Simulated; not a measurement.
`CCB(Cl)Br` + HBr → `ClB(Br)Br` + `CC` at 500 K and 1 bar (ligand exchange at a B–C bond).

Calculated with an electronic-structure code (gas phase, PBE0-D4/def2-TZVP geometries, no zero-point term in ΔE). CCSD(T)/CBS is the MP2 limit (def2-TZVPP, def2-QZVPP) plus CCSD(T) − MP2 in def2-TZVPP, frozen cores. This one scheme is used for every species. For Br outer-core shells are correlated without core-valence functions, which leaves a few kJ/mol of doubt a bond. Scalar relativity is left out up to krypton. One conformer a species, not always the lowest.

| species | CCSD(T)/CBS energy (Eh) | H − E (kJ/mol) | S (J/(mol·K)) |
| --- | --- | --- | --- |
| `CCB(Cl)Br` | -3137.09686 | 230.6 | 415.6 |
| HBr | -2573.91920 | 30.5 | 213.7 |
| `ClB(Br)Br` | -5631.31790 | 46.7 | 358.2 |
| `CC` | -79.71954 | 220.5 | 259.9 |

H − E and S are ideal-gas, rigid-rotor, harmonic terms from PBE0-D4/def2-TZVP, for one conformer and one mirror image of each species. 1 Eh = 2625.50 kJ/mol, R = 8.31446 J/(mol·K).

By hand: ΔE, ΔH, ΔS and ΔG.

ΔE = (-5631.31790) + (-79.71954) − (-3137.09686) − (-2573.91920) = -0.02138 Eh = -56.1 kJ/mol. Δ(H − E) = 46.7 + 220.5 − 230.6 − 30.5 = 6.1, so ΔH = -50.0 kJ/mol. ΔS = 358.2 + 259.9 − 415.6 − 213.7 = -11.2 J/(mol·K). ΔG = -50.0 − 500 × (-11.2)/1000 = -44.4 kJ/mol.

By hand: the equilibrium constant, and the temperature at which ΔG would vanish if ΔH and ΔS stayed fixed.

log₁₀ K = −ΔG/(RT ln 10) = 4.6. ΔG = 0 at ΔH/ΔS = 4464 K, far beyond where these terms or the molecules hold.

The number of gas molecules stays the same, so ΔS is small and ΔH decides. A doubt of 5 kJ/mol in ΔE shifts log₁₀ K by 0.5 here. Other conformers and mirror images would add mixing entropy, several J/(mol·K) or more a flexible species. Modes under 60 cm⁻¹, often nearly free rotors, make the harmonic entropy too high. These are equilibria of isolated gas molecules and say nothing of rates. Largest T1 diagnostic: 0.010 (customary marks: 0.02 for closed shells, 0.045 for open ones).

Wall times of runs on species here (2 to 10 atoms): PBE0-D4/def2-TZVPP single point (4 runs), 0.5 to 4 s each on 2 to 4 threads; PBE0-D4/def2-TZVP relaxation (4 runs), 2.5 to 33 s each on 2 to 4 threads; CCSD(T)/def2-TZVPP single point (4 runs), 0.89 s to 3.6 min each on 2 to 4 threads; MP2/def2-QZVPP single point (2 runs), 9.5 to 23 s each on 4 threads; PBE0-D4/def2-TZVP vibrational analysis (4 runs), 3.5 s to 2.9 min each on 2 to 4 threads; CCSD(T)/def2-QZVPP single point (2 runs), 6.5 s to 4.8 min each on 2 threads. They ran on AMD EPYC 7R13 or Arm Neoverse V2 (where recorded). Some hosts were shared, and the program was a development build.
